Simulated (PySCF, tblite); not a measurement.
Complex of sulfuric acid and acetonitrile

A gas-phase complex of sulfuric acid and acetonitrile; neutral, singlet. The structure comes from a short search (6 tight-binding starts) and was relaxed by PBE0-D3(BJ)/def2-SVPD; another way of binding may lie lower. No frequency run checks that it is a minimum.

```csv
part,name,SMILES,atoms,charge,multiplicity
1,sulfuric acid,O=S(=O)(O)O,1–7,0,1
2,acetonitrile,CC#N,8–13,0,1
```

```xyz
13

O    -1.302    0.018    0.545
S     0.179    0.412    0.024
O     0.503    1.625    0.746
O     0.191    0.331   -1.418
O     1.056   -0.797    0.551
H    -1.669   -0.647   -0.056
H     1.251   -0.690    1.527
C     1.257    2.286    3.901
C     1.410    0.906    3.497
N     1.518   -0.184    3.127
H     0.645    2.354    4.809
H     2.240    2.737    4.088
H     0.761    2.821    3.078
```
(Å; atoms numbered from 1)

```csv
contact,kind (by geometry),distance (Å),angle (°)
H7···N10,hydrogen bond,1.700,169
```

Interaction energies are complex less parts, with the parts frozen as they stand in it; counterpoise-corrected, in kcal/mol (PySCF).

Question: How strongly do the parts interact, level by level?

Answer: 
```json
{"level": "wB97M-D3(BJ)/def2-SVPD", "interaction": "-13.47", "superposition error removed": "-1.73"}
{"level": "PBE0-D3(BJ)/def2-SVPD", "interaction": "-14.15", "superposition error removed": "-1.72"}
```

Question: What holds them together? Decompose the wB97M-D3(BJ)/def2-SVPD energy: frozen parts, their antisymmetrised product, then relaxation.

Answer: electrostatic -18.0, Pauli repulsion +19.2, orbital relaxation -13.9, dispersion correction -2.4 kcal/mol, which sum to the value before the counterpoise correction; the Pauli term holds the exchange-correlation of the frozen density too. Of the attraction, 52 % is electrostatic, 40 % is orbital relaxation, 7 % is dispersion correction.

The parts were also relaxed and run alone, at the levels used for the complex: shieldings by PBE0/pcSseg-1; core levels by delta-SCF with SCAN, pcX-2 on the ionised atom and pcseg-1 elsewhere, spin-free X2C (2p3/2 is the spin-free 2p value less a third of a first-order spin-orbit splitting).

Question: How do these values change when the complex forms?

Answer: 
```json
{"property": "O5–H7 bond (Å)", "alone": "0.969", "in the complex": "1.001", "change": "+0.032"}
{"property": "shielding of H7 (ppm)", "alone": "26.23", "in the complex": "20.37", "change": "-5.87"}
{"property": "shielding of N10 (ppm)", "alone": "-39.4", "in the complex": "-5.8", "change": "+33.6"}
{"property": "shielding of O5 (ppm)", "alone": "118.3", "in the complex": "116.1", "change": "-2.2"}
{"property": "S2 2p3/2 core level (eV)", "alone": "176.41", "in the complex": "175.76", "change": "-0.64"}
{"property": "O5 1s core level (eV)", "alone": "540.80", "in the complex": "539.60", "change": "-1.20"}
{"property": "N10 1s core level (eV)", "alone": "405.35", "in the complex": "405.92", "change": "+0.58"}
```

The core-hole state of N10 is spin-contaminated (⟨S²⟩ 0.81 against 0.75 for a pure doublet), so that value and differences from it are less sure.

Density functionals tend to overstate the lengthening and the red shift of so strongly bound an X–H bond.
